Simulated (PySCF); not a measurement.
Cu(AsMe3)(NH2), C₃H₁₁AsCuN (singlet state).
Structure used (PBE0-D3(BJ)/def2-SVP), in Å, numbered top down from 1:
```
atom  x, y, z in Å
Cu1   -0.0127   -0.0736   -2.0728
As2    0.0104   -0.0393    0.2018
C3     0.7160    1.5621    1.0485
C4    -1.7125   -0.1923    1.0875
C5     1.0238   -1.4150    1.1319
H6     0.6687    1.4815    2.1443
H7     0.1322    2.4324    0.7167
H8     1.7595    1.7058    0.7355
H9    -2.3619    0.6316    0.7601
H10   -2.1853   -1.1414    0.7988
H11   -1.5970   -0.1568    2.1806
H12    0.6316   -2.4028    0.8519
H13    2.0776   -1.3589    0.8243
H14    0.9513   -1.2848    2.2216
N15   -0.0384   -0.2135   -3.8975
H16    0.7616    0.2352   -4.3473
H17   -0.8534    0.2292   -4.3258
```

The closed-shell ground state was solved at several levels (PySCF, density fitting, gas phase). Relativistic effects, spin–orbit coupling among them, are left out although an element past zinc is present.

```json
{"level": "B3LYP/pcSseg-1 (pcSseg-2 on Cu)", "basis functions": "237", "HOMO (eV)": "-4.48", "LUMO (eV)": "0.09", "gap (eV)": "4.57", "dipole (D)": "6.29"}
{"level": "PBE0/pcSseg-1 (pcSseg-2 on Cu)", "basis functions": "237", "HOMO (eV)": "-4.70", "LUMO (eV)": "0.29", "gap (eV)": "4.99", "dipole (D)": "6.49"}
{"level": "PBE/pcJ-1 (pcSseg-1 on As, pcSseg-1 on Cu)", "basis functions": "304", "HOMO (eV)": "-3.42", "LUMO (eV)": "-0.43", "gap (eV)": "2.99", "dipole (D)": "5.79"}
{"level": "CAM-B3LYP/def2-SVPD", "basis functions": "240", "HOMO (eV)": "-6.40", "LUMO (eV)": "0.56", "gap (eV)": "6.96", "dipole (D)": "6.87"}
```

Question: What might PBE/pcSseg-1 (pcSseg-2 on Cu) (237 basis functions) give for the same quantities?

Answer: HOMO -3.53 eV, LUMO -0.52 eV, gap 3.01 eV, dipole 5.78 D.

Question: Over all these levels, which gives the widest orbital gap and which the narrowest?

Answer: CAM-B3LYP/def2-SVPD (range-separated hybrid) has the widest, 6.96 eV, and PBE/pcJ-1 (pcSseg-1 on As, pcSseg-1 on Cu) (GGA) the narrowest, 2.99 eV. Functional and basis both differ between the two, so the spread mixes both effects.

Question: In the pcSseg-1 (pcSseg-2 on Cu) basis, how does the gap go with the fixed share of exact exchange?

Answer: PBE (0 %) 3.01 eV; B3LYP (20 %) 4.57 eV; PBE0 (25 %) 4.99 eV. Each rise in the share widens the gap here.

Question: How far do the dipole and the HOMO energy spread over the levels?

Answer: The dipole runs from 5.78 to 6.87 D (mean 6.24 D) and the HOMO from -6.40 to -3.42 eV.

Timing: 5 timed runs behind this (inputs of 17 atoms) needed 43 s to 1.9 min of wall time each (median 69 s), on one thread of Arm Neoverse V2. Among them: B3LYP/pcSseg-1 Cu:pcSseg-2 NMR shielding, 43 s; PBE0/pcSseg-1 Cu:pcSseg-2 NMR shielding, 59 s; PBE/pcSseg-1 Cu:pcSseg-2 NMR shielding, 69 s; TDDFT CAM-B3LYP/def2-SVPD, 1.9 min. This isn't a like-for-like benchmark. The hosts were shared, so the times are rough.
